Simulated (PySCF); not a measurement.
B3LYP has the VWN-RPA correlation part, as in Gaussian. 

All values below come from B3LYP-D3(BJ)/def2-TZVP // PBE0-D4/def2-TZVP (PySCF).

```python
import json, numpy as np
from pyscf import gto, dft
from fastk import lowrank_exchange
atoms = """
O      1.814539     0.470203    -0.322973
C      1.106782    -0.007127     0.534679
Si    -0.764302    -0.200637     0.132433
O     -0.905642     0.381470    -1.389728
H      1.559434    -0.310107     1.506060
H     -1.149169    -1.632818     0.222911
H     -1.568149     0.579646     1.108399
H     -0.061978     0.684611    -1.745768
"""
def scf(charge, spin, dm0=None):
    mol = gto.M(atom=atoms, basis='def2-tzvp', ecp={}, charge=charge, spin=spin, verbose=4, max_memory=5040)
    mf = dft.KS(mol, xc='b3lyp').density_fit(auxbasis="def2-universal-jkfit")
    mf.disp = 'd3bj'
    mf.grids.level = 3
    mf.conv_tol = 1e-8
    mf.max_cycle = 60
    mf.kernel(dm0)
    if not mf.converged:
        mf = mf.newton().run(mf.mo_coeff, mf.mo_occ).undo_soscf()
    return mf
mf = scf(0, 0)
lowrank_exchange(mf)  # same exchange matrices as the stock routine, built faster for response steps
e, occ = np.ravel(mf.mo_energy), np.ravel(mf.mo_occ)
ev = 27.211386245988
occupied, empty = np.sort(e[occ > 0]) * ev, np.sort(e[occ == 0]) * ev
print("highest occupied levels (eV):", np.round(occupied[-6:], 3))
print("lowest empty levels (eV):", np.round(empty[:6], 3))
res = dict(converged=bool(mf.converged), energy=mf.e_tot, dispersion=float(mf.get_dispersion()) if mf.do_disp() else 0.0, nlc=bool(mf.do_nlc()), nao=mf.mol.nao, cycles=mf.cycles,
           occupied=occupied[-8:].tolist(), empty=empty[:8].tolist(), dipole=mf.dip_moment().tolist(), s2=float(mf.spin_square()[0]),
           mulliken=mf.mulliken_pop(verbose=3)[1].tolist(), meta_lowdin=mf.mulliken_meta(verbose=3)[1].tolist())
mf.grids = dft.gen_grid.Grids(mf.mol).set(level=1).build()  # coarser grid for the response steps
for singlet, n in ((True, 6), (False, 3)):
    td = mf.TDA(); td.singlet = singlet; td.nstates = n; td.conv_tol = 1e-4; td.kernel(); td.analyze(verbose=3)
    res["singlets" if singlet else "triplets"] = dict(e=(td.e * ev).tolist(), converged=np.ravel(td.converged).tolist(), f=td.oscillator_strength().tolist() if singlet else None)
json.dump(res, open("result.json", "w"))
```

Output (fastk is a local helper that only speeds up exchange builds; the second block of atomic charges is the meta-Löwdin one):

```
nuclear repulsion = 161.25347760875
number of shells = 62
number of NR pGTOs = 233
number of NR cGTOs = 154
basis = def2-tzvp
ecp = {}

******** <class 'pyscf.df.df_jk.DFRKS'> ********
method = DFRKS
initial guess = minao
damping factor = 0
level_shift factor = 0
DIIS = <class 'pyscf.scf.diis.CDIIS'>
diis_start_cycle = 1
diis_space = 8
diis_damp = 0
SCF conv_tol = 1e-08
SCF conv_tol_grad = None
SCF max_cycles = 60
direct_scf = False
XC library pyscf.dft.libxc version 7.1.2
    S. Lehtola, C. Steigemann, M. J. T. Oliveira, and M. A. L. Marques,  SoftwareX 7, 1–5 (2018)
XC functionals = b3lyp
    P. J. Stephens, F. J. Devlin, C. F. Chabalowski, and M. J. Frisch,  J. Phys. Chem. 98, 11623 (1994)
radial grids:
    Treutler-Ahlrichs [JCP 102, 346 (1995); DOI:10.1063/1.469408] (M4) radial grids

becke partition: Becke, JCP 88, 2547 (1988); DOI:10.1063/1.454033
grids dens level: 3
symmetrized grids: False
small_rho_cutoff = 0
Initial guess from minao.
tot grids = 100696
******** <class 'pyscf.df.df.DF'> ********
auxbasis = def2-universal-jkfit
Calc dispersion correction with DFTD3.
Parameters: xc=b3lyp, version=d3bj, atm=False
init E= -480.85381098266
  HOMO = -0.294192416112359  LUMO = -0.135975910082678  gap/eV = 4.30529
cycle= 1 E= -480.387213712544  delta_E= 0.467  |g|= 1.07  |ddm|= 2.19
  HOMO = -0.135650039701648  LUMO = -0.0150356841912209  gap/eV = 3.28208
cycle= 2 E= -479.51562525675  delta_E= 0.872  |g|= 2.35  |ddm|= 2.45
  HOMO = -0.264666052596993  LUMO = -0.0746516083867022  gap/eV = 5.17056
cycle= 3 E= -480.583787762234  delta_E= -1.07  |g|= 0.237  |ddm|= 2.05
  HOMO = -0.25779280429623  LUMO = -0.0768663871383666  gap/eV = 4.92326
cycle= 4 E= -480.590100923799  delta_E= -0.00631  |g|= 0.172  |ddm|= 0.206
  HOMO = -0.266168495309593  LUMO = -0.0796073383902822  gap/eV = 5.07659
cycle= 5 E= -480.595071661995  delta_E= -0.00497  |g|= 0.0227  |ddm|= 0.0944
  HOMO = -0.263315789177462  LUMO = -0.0756439797291506  gap/eV = 5.10681
cycle= 6 E= -480.595184486091  delta_E= -0.000113  |g|= 0.006  |ddm|= 0.0189
  HOMO = -0.264277730711825  LUMO = -0.0765439934548482  gap/eV = 5.10850
cycle= 7 E= -480.595192559564  delta_E= -8.07e-06  |g|= 0.00146  |ddm|= 0.00702
  HOMO = -0.26424439375802  LUMO = -0.0764296850615978  gap/eV = 5.11070
cycle= 8 E= -480.595192995676  delta_E= -4.36e-07  |g|= 0.000297  |ddm|= 0.000935
  HOMO = -0.264265272578477  LUMO = -0.0764440651743783  gap/eV = 5.11088
cycle= 9 E= -480.595193012863  delta_E= -1.72e-08  |g|= 5.74e-05  |ddm|= 0.000313
  HOMO = -0.264268501728971  LUMO = -0.0764444394261119  gap/eV = 5.11095
cycle= 10 E= -480.595193013429  delta_E= -5.66e-10  |g|= 1.32e-05  |ddm|= 5.58e-05
  HOMO = -0.264267699323845  LUMO = -0.076442996892375  gap/eV = 5.11097
Extra cycle  E= -480.595193013407  delta_E= 2.15e-11  |g|= 1.76e-05  |ddm|= 2.21e-05
converged SCF energy = -480.595193013407
highest occupied levels (eV): [-11.638 -11.362 -10.553 -10.334  -8.806  -7.191]
lowest empty levels (eV): [-2.08  -0.255  0.81   1.588  2.017  2.247]
Calc dispersion correction with DFTD3.
Parameters: xc=b3lyp, version=d3bj, atm=False
Dipole moment(X, Y, Z, Debye): -0.12369, -0.65746,  1.58770
 ** Mulliken atomic charges  **
charge of    0O =     -0.27506
charge of    1C =      0.03413
charge of    2Si =      0.46707
charge of    3O =     -0.52072
charge of    4H =      0.08195
charge of    5H =     -0.05777
charge of    6H =     -0.05779
charge of    7H =      0.32818
 ** Mulliken atomic charges  **
charge of    0O =     -0.37449
charge of    1C =      0.05587
charge of    2Si =      0.86865
charge of    3O =     -0.75356
charge of    4H =      0.07793
charge of    5H =     -0.11579
charge of    6H =     -0.11583
charge of    7H =      0.35722
tot grids = 31840

******** <class 'pyscf.tdscf.rks.TDA'> for <class 'pyscf.df.df_jk.DFRKS'> ********
nstates = 6 singlet
deg_eia_thresh = 1.000e-03
wfnsym = None
conv_tol = 0.0001
eigh lindep = 1e-12
eigh level_shift = 0
eigh max_cycle = 100

Excitation energies (eV)
[3.37508111 5.81767676 5.95424524 7.0646013  7.08880086 7.29545379]

** Singlet excitation energies and oscillator strengths **
Excited State   1:      3.37508 eV    367.35 nm  f=0.0016
Excited State   2:      5.81768 eV    213.12 nm  f=0.0125
Excited State   3:      5.95425 eV    208.23 nm  f=0.0304
Excited State   4:      7.06460 eV    175.50 nm  f=0.0001
Excited State   5:      7.08880 eV    174.90 nm  f=0.0862
Excited State   6:      7.29545 eV    169.95 nm  f=0.0044

******** <class 'pyscf.tdscf.rks.TDA'> for <class 'pyscf.df.df_jk.DFRKS'> ********
nstates = 3 triplet
deg_eia_thresh = 1.000e-03
wfnsym = None
conv_tol = 0.0001
eigh lindep = 1e-12
eigh level_shift = 0
eigh max_cycle = 100

Excitation energies (eV)
[2.63554776 5.51963923 5.6378186 ]

** Triplet excitation energies and oscillator strengths **
Excited State   1:      2.63555 eV    470.43 nm  f=0.0000
Excited State   2:      5.51964 eV    224.62 nm  f=0.0000
Excited State   3:      5.63782 eV    219.92 nm  f=0.0000
```

Cost: around 27 core-seconds (rough).
